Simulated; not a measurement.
Cu(PH3)Ph (C₆H₈CuP). The state is a triplet with charge 0. Geometry r2SCAN-D4/def2-SVP, that of the neutral singlet; atoms count from 1.

Cartesian coordinates in Å:
```
Cu -1.2975 -0.6787 1.0060
P -2.8855 -1.5284 2.2435
H -3.5686 -2.6998 1.8136
H -4.0387 -0.7590 2.5640
H -2.5929 -1.9675 3.5644
C 0.0850 0.0508 -0.0674
C 0.0196 0.0401 -1.4794
C 1.0368 0.5753 -2.2786
C 2.1671 1.1460 -1.6853
C 2.2662 1.1744 -0.2907
C 1.2416 0.6357 0.4966
H -0.8509 -0.3987 -1.9833
H 0.9480 0.5474 -3.3703
H 2.9656 1.5659 -2.3056
H 3.1472 1.6191 0.1855
H 1.3572 0.6774 1.5870
```

At PBE0-D4/def2-TZVP a singlet of charge 0 lies 3.85 eV below the triplet at the same geometry.

Estimate the Mulliken populations from the PBE0/def2-TZVP orbitals of the program.


```tsv
atom	charge (e)	spin (α − β)	d electrons
Cu1	-0.07	0.97	9.59
P2	-0.15	0.28	–
H3	0.09	0.04	–
H4	0.05	0.11	–
H5	0.10	0.01	–
C6	0.29	0.33	–
C7	-0.25	0.07	–
C8	-0.13	-0.01	–
C9	-0.14	0.12	–
C10	-0.12	-0.01	–
C11	-0.25	0.07	–
H12	0.11	0.00	–
H13	0.12	0.01	–
H14	0.11	-0.01	–
H15	0.12	0.01	–
H16	0.11	0.00	–
```
Mulliken values depend strongly on the basis.

Where does the spin sit?

Summed by element: Cu 0.97, P 0.28, H 0.18, C 0.57, of 2 unpaired in all. Largest on single atoms: Cu1 0.97, C6 0.33, P2 0.28.

And the Mayer bond orders between heavy atoms (over 0.3)?

Cu1–P2 1.05 (2.19 Å); Cu1–C6 0.80 (1.90 Å); C6–C7 1.27 (1.41 Å); C6–C11 1.27 (1.41 Å); C7–C8 1.44 (1.40 Å); C8–C9 1.40 (1.40 Å); C9–C10 1.40 (1.40 Å); C10–C11 1.44 (1.40 Å).
